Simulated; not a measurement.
Reactions of `C[SiH](S)[SiH2][AlH2]`.

Program: an electronic-structure code. Geometries: PBE0-D4/def2-TZVP. ΔE: electronic, gas phase. CBS: MP2 limit from def2 TZ/QZ plus the TZ coupled-cluster correction, frozen cores. This one scheme is used for every species. DFT in def2-TZVPP. Each species was taken in one conformer, which may not be the lowest. Close contacts that the SMILES don't draw, and that count in the energies: Al···S 2.52 Å in `C[SiH](S)[SiH2][AlH2]`.

```csv
reaction,CCSD(T)/CBS(def2) (kcal/mol)
`C[SiH](S)[SiH2][AlH2]` + H₂S → `C[SiH](S)S` + `[AlH2][SiH3]`,-2.8
`C[SiH](S)[SiH2][AlH2]` + BH₃ → `B[SiH](C)S` + `[AlH2][SiH3]`,17.7
`C[SiH](S)[SiH2][AlH2]` + `O[SiH3]` → `C[SiH](S)O[SiH3]` + `[AlH2][SiH3]`,-16.7
`C[SiH](S)[SiH2][AlH2]` + `[CH3][AlH2]` → `[CH3][AlH][SiH](C)S` + `[AlH2][SiH3]`,?
`C[SiH](S)[SiH2][AlH2]` + H₂O → `C[SiH](O)S` + `[AlH2][SiH3]`,?
`C[SiH](S)[SiH2][AlH2]` + `C#CF` → `C#C[SiH2][AlH2]` + `C[SiH](F)S`,-64.5
`C[SiH](S)[SiH2][AlH2]` + `CBF` → `C[SiH](F)S` + `CB[SiH2][AlH2]`,15.9
`C[SiH](S)[SiH2][AlH2]` + `OCBCl` → `OC[BH][AlH2]` + `C[SiH](S)[SiH2]Cl`,23.5
```

(1) Fill in the missing values. (Best estimate.)

Largest T1 diagnostic: 0.014, for `CB[SiH2][AlH2]`.

Answers

(1) Computed: `C[SiH](S)[SiH2][AlH2]` + `[CH3][AlH2]` → `[CH3][AlH][SiH](C)S` + `[AlH2][SiH3]`: +13.1 kcal/mol; `C[SiH](S)[SiH2][AlH2]` + H₂O → `C[SiH](O)S` + `[AlH2][SiH3]`: -11.4 kcal/mol.

Wall times of runs on species here (3 to 14 atoms): PBE0-D4/def2-TZVPP single point (20 runs), 0.2 to 8.5 s each; PBE0-D4/def2-TZVP vibrational analysis (17 runs), 0.8 s to 5.8 min each. They ran on 2 to 4 threads of various AMD EPYC and Arm Neoverse processors (where recorded). Some hosts were shared, so the times are rough. The program was a development build.
